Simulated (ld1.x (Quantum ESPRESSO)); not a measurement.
## Building the TM potential for Pt (Z = 78) (revPBE, fully relativistic).

- Element: Pt
- Generator: ld1.x (Quantum ESPRESSO) 7.5
- Type: norm-conserving Troullier–Martins (Kleinman–Bylander form)
- Functional: revPBE
- Relativity: fully relativistic
- Frozen core: [Kr] 4d10 4f14
- Valence charge: 18
- Reference configuration: 5s2 5p6 5d9 6s0 6p0 (charge +1)
- Partial waves: 5s (bound): rc 1.10 bohr; 5p (bound): rc 1.15 bohr; 5d (bound): rc 1.80 bohr; 5f channel at 0.25 Ry: rc 1.90 bohr
- Local potential: all-electron potential smoothed inside 1.45 bohr (lloc = -1)
- Core correction: none

Open shells are filled in proportion to 2j + 1 (rel_dist='average').

All-electron outer shells of the reference configuration (revPBE, scalar-relativistic, ld1.x):

| shell | level (eV) | outermost node (bohr) | outermost maximum (bohr) |
| --- | --- | --- | --- |
| 5s | -109.93 | 0.49 | 0.87 |
| 4f | -78.14 | – | 0.38 |
| 5p | -64.21 | 0.53 | 0.98 |
| 5d | -14.22 | 0.57 | 1.26 |
| 6s | -12.74 | 1.14 | 2.30 |
| 6p | -6.59 | 1.35 | 3.14 |

Does the generator finish with these settings?

Yes, a potential is produced.

Tests: 5s2 5p6 5d9 6s1 6p0; 5s2 5p6 5d8 6s0 6p0; 5s2 5p6 5d7 6s0 6p0; 5s2 5p6 5d8 6s1 6p1; 5s2 5p6 5d10 6s0 6p0; 5s2 5p6 5d9.5 6s0.5 6p0; 5s2 5p6 5d8 6s1 6p0. Which has the largest error in its energy relative to the reference configuration, and how large is it?

5s2 5p6 5d8 6s1 6p0, with -203 meV (all-electron minus pseudo) on +2.04 eV.

A Bessel basis up to 400 Ry misses an occupied level by 0.02 Ry, so cutoffs and ghosts were not judged.

Run time: the run behind this took 2.3 s of wall time on one thread (processor not recorded).
